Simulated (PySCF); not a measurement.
CH6BOP, singlet, at a GFN2-xTB geometry; CASSCF(6,4)/STO-3G in PySCF.

Starting point, a job that works:

The PySCF input:
```python
from pyscf import gto, scf, mcscf
import numpy

mol = gto.Mole()
mol.atom = '''
    B     0.232197   -0.318789    0.270392
    C     1.635233   -0.798071   -0.300891
    H     2.247914   -1.307911    0.442069
    H     2.210613    0.037888   -0.693962
    H     1.492926   -1.489272   -1.131048
    O    -0.292859   -0.751059    1.418594
    H     0.205043   -1.379980    1.944975
    P    -0.803686    1.036235   -0.611966
    H    -2.037076    0.458196   -0.384516
    H    -0.693649    0.528395   -1.893399
'''
mol.basis = 'sto-3g'
mol.charge = 0
mol.spin = 0
mol.verbose = 4
mol.build()

mf = scf.RHF(mol)
mf.kernel()
mc = mcscf.CASSCF(mf, 4, 6)
mc.fix_spin_(ss=0.0)
mc.kernel()
occ = numpy.linalg.eigvalsh(mc.fcisolver.make_rdm1(mc.ci, mc.ncas, mc.nelecas))[::-1]
ss = mc.fcisolver.spin_square(mc.ci, mc.ncas, mc.nelecas)[0]
print('natural occupations', occ.round(4), ' <S^2>', round(ss, 4))
```

It converges to -476.10134 Eh.

Edit:
```diff
 mf.kernel()
-mc = mcscf.CASSCF(mf, 4, 6)
+mc = mcscf.CASSCF(mf, 31, 6)
 mc.fix_spin_(ss=0.0)
```

### Question
Predict the outcome of the edited job.

### Answer
The active space reaches past the basis. The run stops with an error: `AssertionError`.

Edit:
```diff
 mf.kernel()
-mc = mcscf.CASSCF(mf, 4, 6)
+mc = mcscf.CASSCF(mf, 6, 4)
 mc.fix_spin_(ss=0.0)
```

### Question
Predict the outcome of the edited job.

### Answer
The numbers of orbitals and electrons are swapped; PySCF takes orbitals first. The run ends without an error, but with the wrong result: -476.12280 Eh against -476.10134 Eh for the correct input (-13.46 kcal/mol).
